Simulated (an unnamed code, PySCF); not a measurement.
Gas-phase reaction in SMILES: C[SiH](Cl)O[SiH3] → [SiH3]O[SiH]Cl + [CH3] (CH3) (the C-Si bond at the site shown breaks; other sites are not compared here)
Structures are relaxed separately at B3LYP-D3(BJ)/def2-TZVP in the unnamed code, one conformer each, not searched for the lowest. Frequencies are from the unnamed code or PySCF.
Geometry of the first species:
SMILES: C[SiH](Cl)O[SiH3]
```xyz
12

Si     0.5899     0.0014    -0.7186
C      2.1473    -0.9930    -0.6185
Cl     0.8006     1.7248     0.4194
O     -0.6605    -0.8608    -0.1335
Si    -2.1093    -0.7867     0.6420
H      0.2816     0.4469    -2.0904
H      2.0455    -1.9118    -1.2002
H      2.9923    -0.4259    -1.0127
H      2.3654    -1.2619     0.4163
H     -2.9968     0.1920    -0.0260
H     -1.9090    -0.3891     2.0523
H     -2.7155    -2.1331     0.5817
```

Wanted: bond dissociation energy (enthalpy at 298 K, with B3LYP-D3(BJ) rigid-rotor harmonic-oscillator terms), in eV. Correlated levels leave the core frozen unless marked. Open shells are spin-unrestricted. No spin-orbit coupling. No relativistic terms. CBS marks a two-point X^-3 extrapolation of the correlation energy; Hartree-Fock from the larger set.

CCSD(T)/CBS(aug-cc-pV(T+d)Z,aug-cc-pV(Q+d)Z) (unnamed code) gives 4.11 eV.

### Question
Another calculation gave 3.89 eV. Which level was it?
(A) B2PLYP/def2-TZVPD (unnamed code)
(B) B97M-V/def2-TZVPD (unnamed code)
(C) B3LYP/def2-TZVPD (unnamed code)
(D) revPBE/def2-TZVPD (unnamed code)

### Answer
A, B2PLYP/def2-TZVPD (unnamed code). The others give 3.73 (B3LYP), 4.03 (B97M-V), 3.58 (revPBE) eV.
